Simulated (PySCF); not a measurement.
Structure and isotropic susceptibility

The calculation used GIAO wB97X-D/pcSseg-1 magnetisability, rotational g tensor and spin-rotation constants, non-relativistic, gas phase in PySCF 2.14.0. Geometry: GFN2-xTB.

Each molecule in one low-energy conformer.

The calculation is non-relativistic, which matters for the atoms heavier than Zn.

Q: How does the isotropic susceptibility change along this series?
- C#CC1=C(Cl)C(=C)C1=C (H on C replaced by ethynyl)
- C=C1C(=C)C(CF)=C1Cl (H on C replaced by CH2F)
- C=C1C(=C)C(Br)=C1Cl (H on C replaced by Br)
- C=C1C(=C)C(OC=O)=C1Cl (H on C replaced by OCHO)
- C=C1C(=C)C(Cl)=C1Cl (H on C replaced by Cl)

A: 
| molecule | χ, cgs (10⁻⁶ cm³/mol) | magnetisability anisotropy (10⁻³⁰ J/T²) |
| --- | --- | --- |
| C#CC1=C(Cl)C(=C)C1=C | -78.7 | 386 |
| C=C1C(=C)C(CF)=C1Cl | -76.2 | 377 |
| C=C1C(=C)C(Br)=C1Cl | -90.3 | 400 |
| C=C1C(=C)C(OC=O)=C1Cl | -78.4 | 475 |
| C=C1C(=C)C(Cl)=C1Cl | -80.6 | 397 |

The isotropic susceptibility is lowest for C=C1C(=C)C(Br)=C1Cl and highest for C=C1C(=C)C(CF)=C1Cl.

Run times: 5 timed runs behind this (inputs of 12 to 15 atoms) needed 40 to 99 s of wall time each (median 46 s), on one thread of various Arm Neoverse and Intel Xeon processors. The hosts were shared with other jobs, which can slow a run.
